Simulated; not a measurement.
Trial structure: TiH2(OH)2, start shape: square pyramidal with the centre at the apex.

```xyz
7

Ti    -0.4611    -0.3549     0.8650
O      1.6903    -0.3549    -0.1382
H      2.4334    -0.3549     0.4853
O     -0.4611     1.7965    -0.1382
H     -0.4611     1.7965    -1.1082
H     -2.2793    -0.3549     0.0172
H     -0.4611    -2.1732     0.0172
```
Charge 0, spin multiplicity 1.

Does this structure survive relaxation with PBE0/def2-TZVP, restricted as run, and what comes out?

After 22 energy evaluations the energy has fallen by 673.9 kJ/mol and the intended bonds are there, in a shape that is tetrahedral. The end point (C2v): minimum.

Final geometry:
Distances (Å): Ti1–O2 1.760, Ti1–O4 1.760, Ti1–H6 1.699, Ti1–H7 1.699, O2–H3 0.955, O4–H5 0.955; angles (°): O2–Ti1–O4 119.5, O2–Ti1–H6 106.9, O2–Ti1–H7 106.9, O4–Ti1–H6 106.9, O4–Ti1–H7 106.9, H6–Ti1–H7 109.4, Ti1–O2–H3 157.3, Ti1–O4–H5 157.4.

Bonds are judged by distance (1.2 times the sum of covalent radii, 1.32 for bridging hydrogen, 1.5 where pieces are held stiffly; atoms across a flat four-ring of two O, N, S or halogen bridges, and doubly bridged s-block atoms, are not joined).
